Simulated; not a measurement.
All-electron atom: Bh in [Rn] 5f14 6d5 7s2.

Calculated with a radial shooting solver on a logarithmic mesh with Libxc functionals: Dirac Kohn-Sham, PBE, spin-unpolarised, spherical densities, finite nucleus; open shells are shared between the two j in proportion to 2j + 1; Fermi nuclear charge, rms radius 5.97 fm (estimated from 0.836 A^(1/3) + 0.57 fm).

Energy parts (hartree):
part                        energy
total                  -41792.6575
kinetic                 56862.4750
electron-nucleus      -113158.7606
Hartree                 15144.3143
exchange-correlation     -640.6862

Orbitals (lengths in bohr, moments of r in powers of bohr; r(90%) holds 90 % of the orbital's charge):
orbital,occ.,eigenvalue (hartree),r(90%),<r^2>
1s1/2,2,-6219.706,0.0202,0.0001652
2s1/2,2,-1235.988,0.0706,0.002367
2p1/2,2,-1201.437,0.0600,0.001554
2p3/2,4,-893.0945,0.0767,0.002704
3s1/2,2,-326.5754,0.172,0.01551
3p1/2,2,-309.9599,0.164,0.01364
3p3/2,4,-236.1993,0.195,0.01962
3d3/2,4,-210.1438,0.173,0.01443
3d5/2,6,-196.8294,0.181,0.01597
4s1/2,2,-90.57417,0.357,0.07005
4p1/2,2,-82.58835,0.355,0.06836
4p3/2,4,-61.97062,0.412,0.09293
4d3/2,4,-49.48020,0.411,0.08905
4d5/2,6,-45.99376,0.426,0.09623
4f5/2,6,-29.55682,0.412,0.08406
4f7/2,8,-28.55186,0.419,0.08727
5s1/2,2,-22.17870,0.701,0.2769
5p1/2,2,-18.71662,0.721,0.2902
5p3/2,4,-13.05201,0.839,0.3935
5d3/2,4,-7.99991,0.917,0.4568
5d5/2,6,-7.17931,0.956,0.4961
5f5/2,6,-1.39407,1.26,0.7970
5f7/2,8,-1.24400,1.30,0.8425
6s1/2,2,-3.55307,1.49,1.244
6p1/2,2,-2.41019,1.64,1.477
6p3/2,4,-1.39467,2.03,2.219
6d3/2,2,-0.20186,3.27,5.230
6d5/2,3,-0.14158,3.66,6.437
7s1/2,2,-0.26864,4.25,9.476
7p1/2,0,-0.08723,6.01,17.79
7p3/2,0,-0.03356,8.45,34.82

The highest occupied level is 6d5/2 at -3.853 eV. The density falls to 0.001 e/bohr^3 at r = 4.73 bohr. For comparison, the ionisation energy in NIST's Atomic Spectra Database is 7.7 eV (semi-empirical). In exact Kohn-Sham theory the highest level is minus the ionisation energy, but local and semilocal functionals leave it too shallow, through self-interaction and a potential that decays too fast; potentials with the right tail come closer. The electron density at the nucleus is 2.244e+07 e/bohr^3. Summed over all electrons, <r^2> = 85.17 bohr^2, which gives a Langevin (diamagnetic) susceptibility term of -67.5 x 10^-6 cm^3/mol.

Beside tabulated values, note that spin-unpolarised runs miss the spin-polarisation part of the exchange energy of open shells.

The calculation behind this took 0.31 s of wall time on one thread (processor not recorded).
